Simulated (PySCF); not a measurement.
Isomers of C7H15OPSi.

All values: PBE0/pcSseg-1 (PySCF) at PBE0-D3(BJ)/def2-SVP geometries, gas phase, one conformer each.

(1) Rank by the highest Hirshfeld charge on any atom, lowest value first.
A. `[CH3:1][CH:2]([CH3:3])[P@@:4]1(=[O:5])[CH2:6][CH:7]=[C:8]([SiH3:9])[CH2:10]1` with C1–C2–P4–O5 177°, C2–P4–C6–C7 95°, P4–C6–C7–C8 10°, C7–C8–C10–P4 -12°, C2–P4–C10–C8 -94°
B. `[CH3:1][CH2:2][P:3]1[CH2:4][CH2:5][C:6]([O:7][CH3:8])=[C:9]1[SiH3:10]` with C1–C2–P3–C4 -81°, C5–C6–O7–C8 11°, C2–P3–C4–C5 -81°, P3–C4–C5–C6 -22°, C4–C5–C6–O7 -168°, C2–P3–C9–C6 90°
C. `[CH3:1][C:2](=[O:3])[CH2:4][P:5]([CH2:6][SiH3:7])[CH:8]1[CH2:9][CH2:10]1` with C1–C2–C4–P5 -75°, C2–C4–P5–C6 -166°, C4–P5–C6–Si7 -73°, C4–P5–C8–C9 167°

(2) Rank by HOMO–LUMO gap, lowest first.
A. `[CH3:1][CH2:2][P:3]1[CH2:4][CH2:5][C:6]([O:7][CH3:8])=[C:9]1[SiH3:10]` with C1–C2–P3–C4 -81°, C5–C6–O7–C8 11°, C2–P3–C4–C5 -81°, P3–C4–C5–C6 -22°, C4–C5–C6–O7 -168°, C2–P3–C9–C6 90°
B. `[CH2:1]=[CH:2][CH2:3][P:4]([CH2:5][SiH3:6])[CH2:7][C:8]([CH3:9])=[O:10]` with C1–C2–C3–P4 -95°, C2–C3–P4–C5 -41°, C3–P4–C5–Si6 -177°, C3–P4–C7–C8 74°, P4–C7–C8–C9 89°
C. `[CH3:1][CH:2]([CH3:3])[P@@:4]1(=[O:5])[CH2:6][CH:7]=[C:8]([SiH3:9])[CH2:10]1` with C1–C2–P4–O5 177°, C2–P4–C6–C7 95°, P4–C6–C7–C8 10°, C7–C8–C10–P4 -12°, C2–P4–C10–C8 -94°
D. `[CH3:1][C:2](=[O:3])[CH2:4][P:5]([CH2:6][SiH3:7])[CH:8]1[CH2:9][CH2:10]1` with C1–C2–C4–P5 -75°, C2–C4–P5–C6 -166°, C4–P5–C6–Si7 -73°, C4–P5–C8–C9 167°

(3) Rank by dipole moment, lowest first.
A. `[CH3:1][CH2:2][P:3]1[CH2:4][CH2:5][C:6]([O:7][CH3:8])=[C:9]1[SiH3:10]` with C1–C2–P3–C4 -81°, C5–C6–O7–C8 11°, C2–P3–C4–C5 -81°, P3–C4–C5–C6 -22°, C4–C5–C6–O7 -168°, C2–P3–C9–C6 90°
B. `[CH3:1][CH:2]([CH3:3])[P@@:4]1(=[O:5])[CH2:6][CH:7]=[C:8]([SiH3:9])[CH2:10]1` with C1–C2–P4–O5 177°, C2–P4–C6–C7 95°, P4–C6–C7–C8 10°, C7–C8–C10–P4 -12°, C2–P4–C10–C8 -94°
C. `[CH2:1]=[CH:2][CH2:3][P:4]([CH2:5][SiH3:6])[CH2:7][C:8]([CH3:9])=[O:10]` with C1–C2–C3–P4 -95°, C2–C3–P4–C5 -41°, C3–P4–C5–Si6 -177°, C3–P4–C7–C8 74°, P4–C7–C8–C9 89°
D. `[CH3:1][C:2](=[O:3])[CH2:4][P:5]([CH2:6][SiH3:7])[CH:8]1[CH2:9][CH2:10]1` with C1–C2–C4–P5 -75°, C2–C4–P5–C6 -166°, C4–P5–C6–Si7 -73°, C4–P5–C8–C9 167°

Results:

(1) B (+0.272 e), C (+0.304 e), A (+0.434 e).

(2) A (5.76 eV), B (6.09 eV), D (6.41 eV), C (6.70 eV).

(3) D (1.72 D), C (2.11 D), B (3.68 D), A (4.25 D).

All values together:

```json
{"SMILES": "CC(=O)CP(C[SiH3])C1CC1", "μ (D)": "1.72", "HOMO (eV)": "-6.89", "LUMO (eV)": "-0.48", "lowest IAO charge (e)": "-0.726 (C)", "highest IAO charge (e)": "+0.589 (Si)", "lowest Hirshfeld charge (e)": "-0.239 (O)", "highest Hirshfeld charge (e)": "+0.304 (Si)"}
{"SMILES": "CCP1CCC(OC)=C1[SiH3]", "μ (D)": "4.25", "HOMO (eV)": "-5.96", "LUMO (eV)": "-0.20", "lowest IAO charge (e)": "-0.576 (C)", "highest IAO charge (e)": "+0.588 (Si)", "lowest Hirshfeld charge (e)": "-0.198 (C)", "highest Hirshfeld charge (e)": "+0.272 (Si)"}
{"SMILES": "C=CCP(C[SiH3])CC(C)=O", "μ (D)": "2.11", "HOMO (eV)": "-6.75", "LUMO (eV)": "-0.67", "lowest IAO charge (e)": "-0.728 (C)", "highest IAO charge (e)": "+0.593 (Si)", "lowest Hirshfeld charge (e)": "-0.224 (O)", "highest Hirshfeld charge (e)": "+0.303 (Si)"}
{"SMILES": "CC(C)[P@@]1(=O)CC=C([SiH3])C1", "μ (D)": "3.68", "HOMO (eV)": "-7.33", "LUMO (eV)": "-0.63", "lowest IAO charge (e)": "-0.914 (O)", "highest IAO charge (e)": "+1.485 (P)", "lowest Hirshfeld charge (e)": "-0.410 (O)", "highest Hirshfeld charge (e)": "+0.434 (P)"}
{"SMILES": "COC1=C([SiH3])P1C(C)(C)C", "μ (D)": "2.20", "HOMO (eV)": "-6.15", "LUMO (eV)": "-0.14", "lowest IAO charge (e)": "-0.559 (C)", "highest IAO charge (e)": "+0.598 (Si)", "lowest Hirshfeld charge (e)": "-0.185 (C)", "highest Hirshfeld charge (e)": "+0.299 (Si)"}
```

Conformers: `[CH3:1][C:2](=[O:3])[CH2:4][P:5]([CH2:6][SiH3:7])[CH:8]1[CH2:9][CH2:10]1` with C1–C2–C4–P5 -75°, C2–C4–P5–C6 -166°, C4–P5–C6–Si7 -73°, C4–P5–C8–C9 167°; `[CH3:1][CH2:2][P:3]1[CH2:4][CH2:5][C:6]([O:7][CH3:8])=[C:9]1[SiH3:10]` with C1–C2–P3–C4 -81°, C5–C6–O7–C8 11°, C2–P3–C4–C5 -81°, P3–C4–C5–C6 -22°, C4–C5–C6–O7 -168°, C2–P3–C9–C6 90°; `[CH2:1]=[CH:2][CH2:3][P:4]([CH2:5][SiH3:6])[CH2:7][C:8]([CH3:9])=[O:10]` with C1–C2–C3–P4 -95°, C2–C3–P4–C5 -41°, C3–P4–C5–Si6 -177°, C3–P4–C7–C8 74°, P4–C7–C8–C9 89°; `[CH3:1][CH:2]([CH3:3])[P@@:4]1(=[O:5])[CH2:6][CH:7]=[C:8]([SiH3:9])[CH2:10]1` with C1–C2–P4–O5 177°, C2–P4–C6–C7 95°, P4–C6–C7–C8 10°, C7–C8–C10–P4 -12°, C2–P4–C10–C8 -94°; `[CH3:1][O:2][C:3]1=[C:4]([SiH3:5])[P:6]1[C:7]([CH3:8])([CH3:9])[CH3:10]` with C1–O2–C3–C4 0°.

Time and hardware: 5 timed runs behind this (PBE0/pcSseg-1 NMR shielding; inputs of 25 atoms) took 65 s to 2.5 min of wall time each (median 77 s), on one thread of various Arm Neoverse and Intel Xeon processors. The hosts were shared with other jobs, which can slow a run.
